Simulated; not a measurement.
Spin states of [SiCl2]+, started from a rough parent molecule geometry. Each multiplicity (2, 4) was relaxed separately from this start (or a copy with other small noise):

```xyz
3

Si    -0.0090     0.0207     0.8663
Cl     1.0512     1.1730    -0.4238
Cl    -1.0422    -1.1937    -0.4425
```

Charge 1. Energies are electronic, without zero-point terms. Only these multiplicities were tried. The multiplicity alone is fixed; the spatial state is the one that the search reached.

Task: What spin state does PBE0/def2-TZVP (unrestricted) prefer here?

Result: Doublet < quartet. The doublet lies lowest; the quartet follows 97.0 kcal/mol above it.

```csv
state,ΔE (kcal/mol),<S²>,point group,bonding,Hessian
doublet,0.0,0.75,C2v,"same bonds, bent, 122°",minimum
quartet,97.0,3.76,C2v,"same bonds, bent, 83°",minimum
```

- doublet: distances Si1–Cl2 1.963 Å, Si1–Cl3 1.963 Å; angles at Si1 122°.
- quartet: distances Si1–Cl2 2.086 Å, Si1–Cl3 2.086 Å; angles at Si1 83°.
